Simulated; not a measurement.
Values are calculated unless marked as measured or tabulated.
Species: Hg4+. Configuration: [Kr] 4d10 4f14 5s2 5p5.5 5d8.5 (fractional occupations, a model configuration). Code: a radial shooting solver on a logarithmic mesh with Libxc functionals. Model: scalar-relativistic Kohn-Sham, SCAN, spin-polarised, spherical densities, finite nucleus; open shells are filled with parallel spins first (spin-orbit coupling, left out, can overturn this in heavy ions); meta-GGA in the generalised Kohn-Sham scheme; Fermi nuclear charge, rms radius 5.4648 fm.

Normalised radial functions P(r) = r R(r), r in bohr:

```
   r/bohr * 4f down, o 5d down (the largest magnitude, 1.48, reaches the edge; | marks zero, & curves that meet)
 0.001267                             &
 0.001676                             &
 0.002218                             &
 0.002935                             &
 0.003883                             &
 0.005179                             &
 0.006853                             &
 0.009067                             &
    0.012                             &
  0.01587                             &
    0.021                             *o
  0.02779                             *o
  0.03706                             * o
  0.04904                             |* o
  0.06489                             | * o
  0.08585                             |  *  o
   0.1136                             |     &
   0.1503                             |   o      *
   0.1989                            o|                 *
   0.2652                      o      |                       *
   0.3509                    o        |                          *
   0.4643                        o    |                        *
   0.6144                             |   o              *
   0.8129                             |           *o
    1.076                             |     *           o
    1.423                             | *             o
    1.898                             |*        o
    2.511                             *    o
    3.323                             *o
    4.397                             &
```

4f down: eigenvalue -149.38 eV, 0 radial nodes, <r> = 0.481 bohr, 90 % of the charge inside 0.768 bohr. 5d down: eigenvalue -56.962 eV, 2 radial nodes at r = 0.190, 0.545 bohr, <r> = 1.34 bohr, 90 % of the charge inside 2.00 bohr.

Run time: the calculation behind this took 0.31 s of wall time on one thread (processor not recorded).
